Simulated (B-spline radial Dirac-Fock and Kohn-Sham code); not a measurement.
Cross section and asymmetry of the 5p3/2 subshell of Pu

System: neutral plutonium, [Rn] 5f6 7s2. The computed 5p3/2 threshold is 226.7 eV; without correlation, outer thresholds are uncertain by 1 to 2 eV. With an open shell the threshold is an average over the terms of the final ion.

Calculated with a B-spline atomic structure program, using a relativistic central-field model (Hartree-Slater potential of the initial state, Latter tail, multipole expansion of the photon field, Dirac-Fock thresholds). Interchannel coupling and autoionising resonances are not included, so magnitudes near threshold are approximate.

```
kinetic energy (eV)  σ (Mb)      β
                1.5   0.325  -0.09
                1.9   0.329  -0.10
                2.3   0.333  -0.11
                2.9   0.337  -0.13
                3.7   0.341  -0.14
                4.6   0.344  -0.16
                5.7   0.347  -0.18
                7.2   0.348  -0.21
                9.0   0.348  -0.24
               11.2   0.346  -0.28
               14.0   0.342  -0.32
               17.5   0.336  -0.37
               21.9   0.330  -0.41
               27.4   0.320  -0.46
               34.2   0.305  -0.51
               42.8   0.288  -0.55
               53.5   0.270  -0.58
               66.9   0.253  -0.58
               83.7   0.237  -0.56
              104.7   0.219  -0.50
              130.9   0.201  -0.40
              163.6   0.183  -0.27
              204.6   0.164  -0.11
              255.8   0.145   0.07
              319.9   0.126   0.26
              400.0   0.108   0.46
```

The cross section shows no minimum in this range. Its largest value, 0.348 Mb, lies 7 eV above threshold. β ranges from -0.58 (at 66.9 eV) to 0.46.
